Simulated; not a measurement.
The numbers below are computed, except where a source is named.
Lu4+, 67 electrons, occupied as [Kr] 4d10 4f13 5p6 6s2 (not the ground configuration). Code: a radial shooting solver on a logarithmic mesh with Libxc functionals. Model: scalar-relativistic Kohn-Sham, SOGGA, spin-polarised, spherical densities, finite nucleus; open shells are filled with parallel spins first (spin-orbit coupling, left out, can overturn this in heavy ions); Fermi nuclear charge, rms radius 5.37 fm.

Normalised radial functions P(r) = r R(r), r in bohr:

r	4d down	4f down	6s up
0.00128	0.0000	0.0000	0.0326
0.001479	0.0000	0.0000	0.0362
0.001721	0.0001	0.0000	0.0405
0.001988	0.0001	0.0000	0.0448
0.002314	0.0001	0.0000	0.0496
0.002673	0.0002	0.0000	0.0544
0.003087	0.0003	0.0000	0.0594
0.003594	0.0005	0.0000	0.0648
0.00415	0.0007	0.0000	0.0698
0.004831	0.0011	0.0000	0.0748
0.00558	0.0016	0.0000	0.0789
0.006496	0.0024	0.0000	0.0824
0.007502	0.0035	0.0000	0.0844
0.008733	0.0052	0.0000	0.0847
0.01009	0.0077	0.0001	0.0826
0.01165	0.0112	0.0001	0.0776
0.01356	0.0166	0.0002	0.0687
0.01566	0.0240	0.0003	0.0561
0.01823	0.0351	0.0006	0.0380
0.02105	0.0501	0.0010	0.0164
0.02451	0.0720	0.0016	-0.0108
0.02831	0.1006	0.0027	-0.0396
0.03295	0.1411	0.0046	-0.0710
0.03806	0.1917	0.0074	-0.0988
0.04395	0.2560	0.0120	-0.1207
0.05117	0.3400	0.0196	-0.1326
0.05909	0.4346	0.0306	-0.1286
0.06879	0.5467	0.0484	-0.1043
0.07945	0.6573	0.0733	-0.0612
0.09249	0.7654	0.1113	0.0025
0.1068	0.8419	0.1617	0.0718
0.1244	0.8710	0.2337	0.1400
0.1436	0.8255	0.3225	0.1828
0.1659	0.6887	0.4323	0.1882
0.1931	0.4346	0.5695	0.1425
0.223	0.0974	0.7142	0.0522
0.2596	-0.3283	0.8719	-0.0737
0.2998	-0.7465	1.0123	-0.1895
0.349	-1.1354	1.1342	-0.2666
0.4031	-1.3933	1.2095	-0.2646
0.4692	-1.5067	1.2353	-0.1707
0.5419	-1.4582	1.2062	-0.0111
0.6259	-1.2852	1.1301	0.1769
0.7286	-1.0205	1.0097	0.3476
0.8415	-0.7477	0.8708	0.4303
0.9796	-0.4863	0.7123	0.3967
1.131	-0.2917	0.5626	0.2449
1.317	-0.1506	0.4153	-0.0125
1.521	-0.0708	0.2936	-0.2939
1.771	-0.0273	0.1895	-0.5593
2.045	-0.0094	0.1159	-0.7240
2.362	-0.0027	0.0651	-0.7734
2.749	-0.0006	0.0317	-0.7009
3.175	-0.0001	0.0141	-0.5484
3.696	0.0000	0.0051	-0.3614
4.269	0.0000	0.0016	-0.2083
4.97	0.0000	0.0004	-0.0964
5.739	0.0000	0.0001	-0.0380
6.682	0.0000	0.0000	-0.0112
7.717	0.0000	0.0000	-0.0027

4d down: eigenvalue -256.56 eV, 1 radial node at r = 0.231 bohr, <r> = 0.546 bohr, 90 % of the charge inside 0.819 bohr. 4f down: eigenvalue -72.804 eV, 0 radial nodes, <r> = 0.667 bohr, 90 % of the charge inside 1.11 bohr. 6s up: eigenvalue -39.764 eV, 5 radial nodes at r = 0.0231, 0.0920, 0.238, 0.547, 1.31 bohr, <r> = 2.47 bohr, 90 % of the charge inside 3.48 bohr.

The calculation behind this needed 0.33 s (wall time) on one thread (processor not recorded).
